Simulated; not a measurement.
Energy profile

The step: CH₆ClNSi ([CH3][SiH]([NH2])[Cl]) → CH₃ClSi ([CH2][SiH][Cl]) + NH₃ (still joined by a long Si–N bond); bonds formed: N2–H4; bonds broken: C3–H4; bonds weakened to dative contacts: Si1–N2 (atoms numbered as in the saddle structure below).

| atom | x (Å) | y (Å) | z (Å) |
| --- | --- | --- | --- |
| Si1 | -0.5484 | 0.0940 | 0.6092 |
| N2 | 1.2239 | 0.4428 | 0.1036 |
| C3 | -0.7866 | -0.8617 | -0.8594 |
| H4 | 0.8050 | -0.3607 | -0.6848 |
| H5 | -0.4423 | -0.6052 | 1.9102 |
| Cl6 | -1.2977 | 1.9911 | 0.9890 |
| H7 | 1.9637 | 0.0843 | 0.6965 |
| H8 | 1.4641 | 1.3707 | -0.2304 |
| H9 | -1.1021 | -0.3274 | -1.7573 |
| H10 | -1.2795 | -1.8280 | -0.7765 |

Electronic energies by CCSD(T) at an estimated basis limit (MP2 extrapolated from triple and quadruple zeta, plus CCSD(T) − MP2 in triple zeta), on PBE0-D4/def2-TZVP structures; CH6ClNSi, singlet; no counterpoise correction. Program: an electronic-structure code. Basis: def2-TZVPP and def2-QZVPP. Cores are frozen in the correlated methods. Extrapolation: Hartree–Fock as exp(−7.88 √X), correlation as X^−2.97.

(1) Give the profile in kJ/mol, counted from the start structure. (To be estimated.)

The T1 diagnostic stays at or below 0.013. The restricted Hartree–Fock reference is unstable towards an unrestricted one at one or more of these structures.

Answers

(1) By the calculation:
| point | kJ/mol |
| --- | --- |
| start structure | 0.0 |
| saddle | 290.8 |
| end structure | 239.2 |
| separated: CH3ClSi (linked as [CH2][SiH][Cl]; Si1, C3, H5, Cl6, H9, H10; singlet) + NH3 (N2, H4, H7, H8; singlet) | 301.0 |

For scale, one of the runs: CCSD(T)/def2-TZVPP, 230 basis functions, launched by `dft run in.yaml --threads 4 --pin off --events-out ev --progress --plain --max-ram 9574MiB`. The run took 53 s on 4 CPU threads of an Arm Neoverse V2 (shared host), with 3.8 GiB of host memory at its peak.
